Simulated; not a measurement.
The aim was a calculation of Cl₂Lu (SMILES [Cl][Lu+][Cl]), charge +1, singlet, geometry from GFN2-xTB (such geometries of metal compounds can be far from the true shape) (the multiplicity is a formal guess) (core potentials on Lu) with PBE0/def2-SVP.

Input for the program:
Input:
```yaml
crystal:
  periodic: [false, false, false]
  atoms:
    - {symbol: Lu, position_ang: [0.30439718, -0.02656593, 0.36904131]}
    - {symbol: Cl, position_ang: [0.71786630, 0.39573308, -1.86257754]}
    - {symbol: Cl, position_ang: [-1.98917216, -0.28478124, 0.32128737]}
basis:
  gaussian:
    orbitals: def2-SVP
hamiltonian:
  xc: pbe0
total_charge: 1
scf:
  occupations: {method: fixed}
```

Output, abridged:

```
Error: invalid value for `basis.gaussian`: such a run doesn't read scf.occupations; remove what it names
```

Q: Find the mistake and give the fix.

A: A plane-wave key was typed in a Gaussian-basis run. The program stops before any SCF cycle: `Error: invalid value for 'basis.gaussian': such a run doesn't read scf.occupations; remove what it names`. Mend: drop it.
```diff
 total_charge: 1
-scf:
-  occupations: {method: fixed}
```
The mended run converges to -2155.80329 Eh.
